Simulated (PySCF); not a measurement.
# Static response to an electric field

Si(vinyl)3(NMeEt), C₉H₁₇NSi.
Structure used (PBE0-D3(BJ)/def2-SVP), in Å, numbered top down from 1:
```xyz
28
C9H17NSi angstrom
Si     0.4868    0.2131    0.0705
C      0.4613    0.2386    1.9426
C      1.5664    0.3638    2.6870
H     -0.5036    0.1945    2.4670
H      2.5611    0.4306    2.2311
H      1.5330    0.4091    3.7818
C      2.2480    0.1506   -0.5668
C      2.8832    1.1980   -1.1061
H      2.7907   -0.8015   -0.4823
H      2.3891    2.1707   -1.2154
H      3.9198    1.1375   -1.4587
C     -0.3123    1.7957   -0.5567
C     -0.5494    2.8703    0.2056
H     -0.6153    1.8415   -1.6128
H     -0.2702    2.8911    1.2660
H     -1.0287    3.7764   -0.1843
N     -0.3395   -1.2154   -0.4943
C     -0.3410   -1.5029   -1.9074
C     -1.3718   -1.8783    0.2738
C     -2.7725   -1.2984    0.1074
H     -0.2746   -2.5924   -2.0882
H     -1.2411   -1.1368   -2.4413
H      0.5334   -1.0396   -2.3923
H     -1.3808   -2.9501   -0.0041
H     -1.0907   -1.8517    1.3392
H     -3.5090   -1.8659    0.6978
H     -2.8028   -0.2482    0.4394
H     -3.0992   -1.3234   -0.9437
```

Level: B3LYP/def2-SVPD (PySCF), static field, nuclei fixed, core orbitals frozen in the response. The polarisability tensor in these axes (au):

```
x   147.15   9.01   0.36
y     9.01 144.29   3.56
z     0.36   3.56 140.38
```

Problem. Give the principal values, the mean and the anisotropy Δα = √{½[(α1 − α2)² + (α2 − α3)² + (α1 − α3)²]}.

Solution. Principal values 135.30, 141.22 and 155.30 au; mean 143.94 au = 21.33 Å³ = 23.73 × 10⁻⁴⁰ C²·m²/J; Δα = 17.79 au (12 % of the mean).

Problem. What is the dipole moment?

Solution. 0.12 D at this geometry.

Problem. Give the eigenvalues of the traceless quadrupole moment Θ = ½Σq(3rr − r²1), origin at the centre of nuclear charge.

Solution. -2.15, 0.20, 1.95 D·Å. The values depend on the origin, since the dipole doesn't vanish. The electronic extent ⟨r²⟩ about the same centre is 2246 bohr², a root-mean-square distance of 2.61 Å for the 92 electrons.

Problem. Orientational against electronic polarisability at 500 K (dilute gas, rigid molecules)?

Solution. In Gaussian units μ²/3kT = 0.07 Å³ against 21.33 Å³, a ratio of 0.00; the Debye molar polarisation (4π/3)N_A(α + μ²/3kT) is 54.0 cm³/mol, leaving out the vibrational part.

Problem. Form Σ f/ω² (atomic units) for the 10 lowest TDDFT singlets, given as eV and f, and set it beside the mean polarisability, which is this sum over all singlets: 4.37, 0.0024; 4.56, 0.0004; 4.65, 0.0254; 5.52, 0.0115; 6.01, 0.0021; 6.04, 0.0104; 6.10, 0.0006; 6.14, 0.0146; 6.18, 0.0033; 6.18, 0.0186.

Solution. They add up to 2.23 au, 1.6 % of the 143.94 au; the largest single term is 0.87 au, from the state at 4.65 eV. Terms in order: 0.09, 0.02, 0.87, 0.28, 0.04, 0.21, 0.01, 0.29, 0.06, 0.36 au. Higher excitations give the rest. The strengths listed sum to 0.089.

Problem. Find the Langevin capture rate constant for H3O+ (19.018 u) meeting this molecule (167.113 u), k = 2.342 × 10⁻⁹ cm³/s × √(α in Å³ / reduced mass in u).

Solution. The reduced mass is 17.08 u, so k = 2.62 × 10⁻⁹ cm³/s.

Geometry: PBE0-D3(BJ)/def2-SVP, one conformer, isolated molecule.

These values come from a run that also computed excited states. Hardware: an AMD EPYC 9R45 with 2 threads, shared host. Cost: 57 s wall, 2.3 min CPU (with the writing of density and orbital grids), 2.2 GiB resident at most.
